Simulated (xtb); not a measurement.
xtb input (GFN1-xTB):

```bash
xtb mol.xyz --gfn 1 --sp --chrg 1 --uhf 0
```
mol.xyz:
```
6

C     -0.59228948    -0.52606573    -0.26945992
C      0.65778676    -0.50181518    -0.12513488
O     -0.06076252     0.77407937     0.39623013
H     -1.61871875    -0.79151559    -0.45819802
H      1.70961185    -0.72694846    -0.07393229
H      0.00222339     1.49311459    -0.27014195
```

Output:

```
           -------------------------------------------------
          |                Calculation Setup                |
           -------------------------------------------------

           -------------------------------------------------
          |                 G F N 1 - x T B                 |
           -------------------------------------------------

        Reference                      10.1021/acs.jctc.7b00118
      * Hamiltonian:
        H0-scaling (s, p, d)           1.850000    2.250000    2.000000
        zeta-weighting                 0.000000
      * Dispersion:
        s8                             2.400000
        a1                             0.630000
        a2                             5.000000
        s9                             0.000000
      * Repulsion:
        kExp                           1.500000
        rExp                           1.000000
      * Coulomb:
        alpha                          2.000000
        third order                    atomic
        anisotropic                    false
      * Halogen bond correction:
        rad-scale                      1.300000
        damping                        0.440000

          ...................................................
          :                      SETUP                      :
          :.................................................:
          :  # basis functions                  18          :
          :  # atomic orbitals                  18          :
          :  # shells                           12          :
          :  # electrons                        16          :
          :  # halogen bonds                     0          :
          :  max. iterations                   250          :
          :  Hamiltonian                  GFN1-xTB          :
          :  restarted?                      false          :
          :  GBSA solvation                  false          :
          :  PC potential                    false          :
          :  electronic temp.          300.0000000     K    :
          :  accuracy                    1.0000000          :
          :  -> integral cutoff          0.2500000E+02      :
          :  -> integral neglect         0.1000000E-07      :
          :  -> SCF convergence          0.1000000E-05 Eh   :
          :  -> wf. convergence          0.2000000E-04 e    :
          :  Broyden damping             0.4000000          :
          :  net charge                          1          :
          :  unpaired electrons                  0          :
          ...................................................

 iter      E             dE          RMSdq      gap      omega  full diag
   1     -9.9992680 -0.999927E+01  0.698E+00    5.70       0.0  T
   2    -10.0247478 -0.254798E-01  0.411E+00    5.49       1.0  T
   3    -10.0249409 -0.193076E-03  0.886E-01    5.53       1.0  T
   4    -10.0250253 -0.843881E-04  0.658E-02    5.52       1.0  T
   5    -10.0250339 -0.862258E-05  0.925E-03    5.52       4.4  T
   6    -10.0250341 -0.214481E-06  0.297E-03    5.52      13.7  T
   7    -10.0250342 -0.543662E-07  0.176E-04    5.52     231.5  T
   8    -10.0250342 -0.182924E-09  0.192E-05    5.52    2125.5  T

   *** convergence criteria satisfied after 8 iterations ***

         #    Occupation            Energy/Eh            Energy/eV
      -------------------------------------------------------------
         1        2.0000           -1.1045247             -30.0556
         2        2.0000           -0.9859032             -26.8278
         3        2.0000           -0.9189144             -25.0049
         4        2.0000           -0.9142281             -24.8774
         5        2.0000           -0.8707470             -23.6942
         6        2.0000           -0.8409875             -22.8844
         7        2.0000           -0.8218442             -22.3635
         8        2.0000           -0.7448230             -20.2677 (HOMO)
         9                         -0.5419931             -14.7484 (LUMO)
        10                         -0.4448989             -12.1063
        11                         -0.4429102             -12.0522
        12                         -0.3632473              -9.8845
        13                         -0.3625653              -9.8659
       ...                                ...                  ...
        18                          0.8301626              22.5899
      -------------------------------------------------------------
                  HL-Gap            0.2028299 Eh            5.5193 eV
             Fermi-level           -0.6434080 Eh          -17.5080 eV

 SCC (total)                   0 d,  0 h,  0 min,  0.004 sec
 SCC setup                      ...        0 min,  0.000 sec (  3.039%)
 Dispersion                     ...        0 min,  0.000 sec (  1.517%)
 classical contributions        ...        0 min,  0.000 sec (  0.626%)
 integral evaluation            ...        0 min,  0.001 sec ( 16.754%)
 iterations                     ...        0 min,  0.001 sec ( 36.455%)
 molecular gradient             ...        0 min,  0.001 sec ( 34.709%)
 printout                       ...        0 min,  0.000 sec (  6.484%)

         :::::::::::::::::::::::::::::::::::::::::::::::::::::
         ::                     SUMMARY                     ::
         :::::::::::::::::::::::::::::::::::::::::::::::::::::
         :: total energy              -9.894480035159 Eh    ::
         :: gradient norm              0.071994237093 Eh/a0 ::
         :: HOMO-LUMO gap              5.519282579167 eV    ::
         ::.................................................::
         :: SCC energy               -10.025034179784 Eh    ::
         :: -> electrostatic           0.163499925335 Eh    ::
         :: repulsion energy           0.131584225689 Eh    ::
         :: dispersion energy         -0.001030081064 Eh    ::
         :: halogen bond corr.         0.000000000000 Eh    ::
         :: add. restraining           0.000000000000 Eh    ::
         :: total charge               1.000000000000 e     ::
         :::::::::::::::::::::::::::::::::::::::::::::::::::::

           -------------------------------------------------
          |                Property Printout                |
           -------------------------------------------------

    * Orbital Energies and Occupations

         #    Occupation            Energy/Eh            Energy/eV
      -------------------------------------------------------------
         1        2.0000           -1.1045247             -30.0556
         2        2.0000           -0.9859032             -26.8278
         3        2.0000           -0.9189144             -25.0049
         4        2.0000           -0.9142281             -24.8774
         5        2.0000           -0.8707470             -23.6942
         6        2.0000           -0.8409875             -22.8844
         7        2.0000           -0.8218442             -22.3635
         8        2.0000           -0.7448230             -20.2677 (HOMO)
         9                         -0.5419931             -14.7484 (LUMO)
        10                         -0.4448989             -12.1063
        11                         -0.4429102             -12.0522
        12                         -0.3632473              -9.8845
        13                         -0.3625653              -9.8659
        14                         -0.3347224              -9.1083
        15                         -0.1726157              -4.6971
        16                          0.0544850               1.4826
        17                          0.0644518               1.7538
        18                          0.8301626              22.5899
      -------------------------------------------------------------
Note: The following floating-point exceptions are signalling: IEEE_DENORMAL
normal termination of xtb
                  HL-Gap            0.2028299 Eh            5.5193 eV
             Fermi-level           -0.6434080 Eh          -17.5080 eV

  Mulliken/CM5 charges         n(s)   n(p)   n(d)
     1C     0.25560  0.21567   1.102  2.642  0.000
     2C     0.25560  0.21567   1.102  2.642  0.000
     3O    -0.32986 -0.52939   1.731  4.599  0.000
     4H     0.18812  0.24489   0.812  0.000  0.000
     5H     0.18812  0.24489   0.812  0.000  0.000
     6H     0.44241  0.60828   0.558  0.000  0.000

Wiberg/Mayer (AO) data.
largest (>0.10) Wiberg bond orders for each atom

 ---------------------------------------------------------------------------
     #   Z sym  total        # sym  WBO       # sym  WBO       # sym  WBO
 ---------------------------------------------------------------------------
     1   6 C    3.742 --     2 C    2.046     4 H    0.942     3 O    0.742
     2   6 C    3.742 --     1 C    2.046     5 H    0.942     3 O    0.742
     3   8 O    2.297 --     6 H    0.798     1 C    0.742     2 C    0.742
     4   1 H    0.962 --     1 C    0.942
     5   1 H    0.962 --     2 C    0.942
     6   1 H    0.813 --     3 O    0.798
 ---------------------------------------------------------------------------

Topologies differ in total number of bonds
Writing topology from bond orders to xtbtopo.mol

 dipole moment from electron density (au)
     X       Y       Z
   0.1047   0.1158  -0.9261  total (Debye):    2.387

           -------------------------------------------------
          | TOTAL ENERGY               -9.894480035159 Eh   |
          | GRADIENT NORM               0.071994237093 Eh/α |
          | HOMO-LUMO GAP               5.519282579167 eV   |
           -------------------------------------------------

------------------------------------------------------------------------
------------------------------------------------------------------------
 total:
 SCF:
```
